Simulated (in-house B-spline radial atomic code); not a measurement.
# Ionising Fm²⁺ with different functionals

Computed with a radial B-spline atomic code at the basis-set limit: scalar-relativistic (spin-free X2C) Hamiltonian, Fermi nucleus of rms radius 5.88517 fm, spin-polarised at highest spin, spherical fractional occupations for the functionals, and exact exchange of hybrids averaged over the configuration. The ionisation energy is the difference of two self-consistent energies, [Rn] 5f12 → [Rn] 5f11, without Breit or QED terms; ε is the level of the shell that loses the electron (its least bound occupied spin orbital). There is no spin-orbit coupling in this Hamiltonian.

```json
{"method": "PBE0", "rung": "global hybrid", "ΔSCF (eV)": "25.49", "-ε(5f) (eV)": "20.90"}
{"method": "B3LYP", "rung": "global hybrid", "ΔSCF (eV)": "25.65", "-ε(5f) (eV)": "20.54"}
{"method": "TPSSh", "rung": "global hybrid", "ΔSCF (eV)": "25.70", "-ε(5f) (eV)": "19.53"}
{"method": "BHandHLYP", "rung": "global hybrid", "ΔSCF (eV)": "24.68", "-ε(5f) (eV)": "22.76"}
{"method": "r2SCAN0", "rung": "global hybrid", "ΔSCF (eV)": "25.28", "-ε(5f) (eV)": "20.72"}
{"method": "B97-1", "rung": "global hybrid", "ΔSCF (eV)": "25.56", "-ε(5f) (eV)": "20.53"}
{"method": "HSE06", "rung": "range-separated hybrid", "ΔSCF (eV)": "25.46", "-ε(5f) (eV)": "20.46"}
{"method": "wB97X", "rung": "range-separated hybrid", "ΔSCF (eV)": "25.31", "-ε(5f) (eV)": "23.28"}
{"method": "CAM-B3LYP", "rung": "range-separated hybrid", "ΔSCF (eV)": "25.50", "-ε(5f) (eV)": "22.38"}
{"method": "LC-wPBE", "rung": "range-separated hybrid", "ΔSCF (eV)": "25.60", "-ε(5f) (eV)": "23.64"}
```

Q: Among the functionals, which spreads more, the ΔSCF values or the orbital energies?

A: The orbital energies: ΔSCF values span about 1.03 eV and the orbital energies 4.11 eV; here energy differences depend much less on the functional than eigenvalues do.

Q: How do they compare with the NIST value?

A: NIST lists 23.2 eV ± 0.4 (semi-empirical, ground level to ground level). Errors run from +1.48 to +2.50 eV. The correlated functionals all miss on the same side by more than they spread, so the cause is common to them (spin-orbit coupling, Breit-QED terms, multiplet and fine-structure energies, or a listed next ion that isn't the cheapest removal here) and closeness doesn't rank the functionals.

Timing: 10 timed runs behind this took 1.6 to 12 s of wall time each (median 2 s), on one thread (processor not recorded).
